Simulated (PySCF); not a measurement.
## Substituent effects on chemical shifts

Parent skeleton `[CH3:1][O:2][SiH3:3]`; one hydrogen on atom 1 is replaced by X. Hydrogens on one atom are averaged.

PySCF calculation with structure optimised with GFN2-xTB and shielding tensors at PBE0/pcSseg-1 (GIAO); a single conformation, equivalent nuclei averaged, non-relativistic Hamiltonian, isolated molecule.

Scale: 13C, 29Si, 1H vs TMS; 17O against H2O (reference shieldings calculated alike).

Parent (X = H): C1 54.8, O2 -14.0, Si3 -35.5, H(C1) 3.75, H(Si3) 4.84 ppm. Effects are Δδ = δ(X) − δ(H), positive for deshielding.

Known members:
```csv
X,C1,O2,Si3,H(C1),H(Si3)
OCOCH3,+31.7,+64.7,+2.3,+1.80,-0.01
```

Four more derivatives gave (Δδ, ppm):
```tsv
compound	C1	O2	Si3	H(C1)	H(Si3)
1	+40.1	+51.2	-4.6	+1.23	+0.08
2	+17.1	+20.0	-0.4	+0.64	+0.09
3	+27.4	+37.1	-0.9	+1.24	+0.15
4	+14.1	+30.4	-2.4	+0.04	+0.05
```

Their substituents are C(S)CH3, CH=NMe, OCH3, nPr. Which is which?

## Answers

1: X = OCH3 (COCO[SiH3]); 2: X = CH=NMe (C/N=C/CO[SiH3]); 3: X = C(S)CH3 (CC(=S)CO[SiH3]); 4: X = nPr (CCCCO[SiH3]).

Experimental scales use liquid or dissolved standards, which lie at an offset from isolated H2O (liquid H2O: subtract about 36 ppm).

Cost: 6 timed runs behind this (PBE0/pcSseg-1 NMR shielding; inputs of 9 to 18 atoms) took 4.3 to 46 s of wall time each (median 11 s), on one thread of AMD EPYC 9R45 or Arm Neoverse N1 (where recorded). Some hosts were shared with other jobs, which can slow a run.
